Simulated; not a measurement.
Program: an electronic-structure code. Geometries: PBE0-D4/def2-TZVP. ΔE: electronic, gas phase. CCSD(T)/CBS is the MP2 limit (def2-TZVPP, def2-QZVPP) plus CCSD(T) − MP2 in def2-TZVPP, frozen cores. Functionals use def2-TZVPP. B3LYP here is the variant with VWN-RPA as its local correlation; programs differ in this. Elements past krypton have def2 core potentials. For In outer-core shells are correlated without core-valence functions, which leaves a few kJ/mol of doubt a bond. One conformer a species, not always the lowest.

Consider the ligand exchange at the Si–N bond: `NN([SiH3])[SiH3]` + `C[O][In]([OH])[OH]` → `C[O][In]([OH])[O][SiH3]` + `NN[SiH3]`.

`NN([SiH3])[SiH3]`:

Cartesian coordinates in Å:
```
N -0.954 0.847 0.942
N -0.061 0.108 0.100
Si -0.692 -1.275 -0.719
Si 1.510 0.830 0.121
H -1.737 1.193 0.396
H -1.317 0.244 1.673
H 0.389 -1.888 -1.528
H -1.832 -0.879 -1.596
H -1.223 -2.260 0.266
H 2.081 0.839 1.494
H 1.464 2.231 -0.376
H 2.372 0.011 -0.773
```

`C[O][In]([OH])[OH]`:

```xyz
10

C     1.366   -1.103    0.804
O     1.062   -0.308   -0.318
In   -0.670    0.611   -0.516
O    -1.010    1.705   -2.123
O    -2.054    0.441    0.880
H     0.687   -1.958    0.915
H     2.380   -1.496    0.675
H     1.345   -0.536    1.744
H    -0.259    1.705   -2.722
H    -2.847    0.937    0.661
```

`C[O][In]([OH])[O][SiH3]`:

Z-matrix (Å, degrees):
```
C
O 1 1.410
H 1 1.094 2 107.7
H 1 1.097 2 112.7 3 -118.7
H 1 1.097 2 112.9 3 118.7
In 2 1.962 1 120.7 3 -177.6
O 6 1.981 2 119.1 1 0.9
O 6 1.959 2 124.9 1 -179.3
Si 7 1.627 6 138.6 2 -0.3
H 8 0.962 6 110.7 2 -179.7
H 9 1.492 7 111.6 6 -58.5
H 9 1.487 7 109.3 6 -178.5
H 9 1.492 7 111.5 6 61.5
```

`NN[SiH3]`:

Z-matrix (Å, degrees):
```
Si
N 1 1.714
H 1 1.494 2 112.3
H 1 1.491 2 110.9 3 -118.9
H 1 1.486 2 107.1 3 120.7
N 2 1.407 1 123.5 3 57.5
H 2 1.005 1 123.5 3 -110.3
H 6 1.013 2 110.1 1 66.7
H 6 1.014 2 110.8 1 -53.4
```

```
             level  ΔE (kcal/mol)
           ωB97M-V          -11.3
               PBE           -9.7
            r2SCAN          -11.4
             B3LYP          -11.9
     HF/def2-TZVPP          -15.6
   CCSD/def2-TZVPP          -11.9
    MP2/def2-QZVPP          -11.0
SCS-MP2/def2-QZVPP          -11.7
```

(1) What does CCSD(T)/CBS give? (Best estimate.)

Largest T1 diagnostic among the species: 0.017.

Answers

(1) The program gave: -11.4 kcal/mol. The listed levels differ from it by 0.1, 1.7, 0.0, -0.5, -4.2, -0.5, 0.4, -0.3 kcal/mol.

From PBE to PBE0 (25 % exact exchange), in def2-TZVPP and without D4, ΔE moves by −1.4 kcal/mol. In def2-TZVPP, CCSD(T) changes the Hartree–Fock value by +4.3 kcal/mol (the triples alone add +0.7 kcal/mol) and MP2 changes it by +4.7 kcal/mol.

CCSD(T)/CBS has its own doubt, a few kJ/mol and more with outer-core shells, so smaller differences from it don't rank the levels.

Wall times of runs on species here (9 to 13 atoms): PBE0-D4/def2-TZVPP single point (4 runs), 1.6 to 12 s each on 2 to 4 threads; B97M-V/def2-TZVPP single point (3 runs), 3.6 to 25 s each on 2 to 4 threads; MP2/def2-QZVPP single point (4 runs), 4.1 to 16 s each on 2 to 4 threads, plus one NVIDIA H100 GPU for 2 of the runs; CCSD(T)/def2-TZVPP single point (4 runs), 7 to 58 s each on 2 to 4 threads, plus one NVIDIA H100 GPU for 2 of the runs; PBE0-D4/def2-TZVP relaxation (4 runs), 16 to 42 s each on 2 to 4 threads, plus one NVIDIA H100 GPU for 2 of the runs; PBE0-D4/def2-TZVP vibrational analysis (2 runs), 46 to 92 s each on 2 to 4 threads. They ran on AMD EPYC 7R13 or Intel Xeon Platinum 8581C (where recorded). Some hosts and some GPUs were shared with other jobs. The program was a development build.
